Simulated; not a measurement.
Consider the hydrogenolysis of the Se–C bond: `[SiH3]C[Se][SiH3]` + H₂ → `[SiH3][SeH]` + `C[SiH3]`.

Computed with an electronic-structure code on PBE0-D4/def2-TZVP structures; ΔE is electronic, products minus reactants. CCSD(T)/CBS adds triple-zeta CCSD(T) − MP2 to the extrapolated MP2 energy (def2 sets, frozen cores). This one scheme is used for every species. Functionals use def2-TZVPP. B3LYP here is the variant with VWN-RPA as its local correlation; programs differ in this. For Se outer-core shells are correlated without core-valence functions, which leaves a few kJ/mol of doubt a bond. Scalar relativity is left out up to krypton. Each species was taken in one conformer, which may not be the lowest.

`[SiH3]C[Se][SiH3]`:

```xyz
12

Si   -0.082    1.558    1.076
C    -0.968    0.725   -0.353
Se   -1.258   -1.189    0.027
Si    0.746   -1.961   -0.708
H     0.131    3.003    0.780
H    -0.907    1.431    2.303
H     1.237    0.914    1.295
H    -0.437    0.822   -1.301
H    -1.967    1.143   -0.494
H     0.655   -3.439   -0.627
H     0.969   -1.529   -2.114
H     1.882   -1.477    0.116
```

H₂:

Z-matrix (Å, degrees):
```
H
H 1 0.746
```

`[SiH3][SeH]`:

```xyz
6

Si   -0.463   -0.153   -0.307
Se    0.717    0.408    1.561
H    -0.468    0.952   -1.298
H    -1.841   -0.407    0.176
H     0.084   -1.375   -0.946
H     1.971    0.576    0.814
```

`C[SiH3]`:

```xyz
8

C    -0.439   -0.314   -0.827
Si    0.393    0.281    0.740
H    -0.538    0.502   -1.546
H    -1.437   -0.701   -0.613
H     0.142   -1.111   -1.296
H     1.752    0.811    0.446
H     0.530   -0.833    1.718
H    -0.401    1.365    1.378
```

| level | ΔE (kJ/mol) |
| --- | --- |
| PBE0-D4 | -72.2 |
| PBE | -77.2 |
| PBE0 | -82.2 |
| B3LYP | -88.4 |
| HF/def2-TZVPP | -102.9 |
| CCSD/def2-TZVPP | -78.0 |
| SCS-MP2/def2-QZVPP | -68.1 |
| CCSD/CBS(def2) | -75.5 |

What does CCSD(T)/CBS give? (Estimate.)

The calculation gave: -68.5 kJ/mol. The listed levels differ from it by -3.7, -8.7, -13.7, -19.9, -34.4, -9.5, 0.4, -7.0 kJ/mol.

Largest T1 diagnostic among the species: 0.010.

From PBE to PBE0 (25 % exact exchange), in def2-TZVPP and without D4, ΔE moves by −4.9 kJ/mol. In def2-TZVPP, CCSD(T) changes the Hartree–Fock value by +31.9 kJ/mol (the triples alone add +7.0 kJ/mol) and MP2 changes it by +39.8 kJ/mol.

CCSD(T)/CBS has its own doubt, a few kJ/mol and more with outer-core shells, so smaller differences from it don't rank the levels.

Wall times of runs on species here (2 to 12 atoms): CCSD(T)/def2-QZVPP single point, 0.15 s on 2 threads; PBE0-D4/def2-TZVPP single point (4 runs), 0.05 to 4.4 s each on 2 to 4 threads; PBE0-D4/def2-TZVP relaxation (4 runs), 0.15 to 26 s each on 2 to 4 threads; CCSD(T)/def2-TZVPP single point (4 runs), 0.1 s to 3.4 min each on 2 to 4 threads; PBE0-D4/def2-TZVP vibrational analysis (3 runs), 0.15 to 33 s each on 2 to 4 threads; MP2/def2-QZVPP single point (2 runs), 7.5 to 32 s each on 2 to 4 threads. They ran on AMD EPYC 7B13 or Arm Neoverse V2 (where recorded). Some hosts were shared with other jobs. The program was a development build.
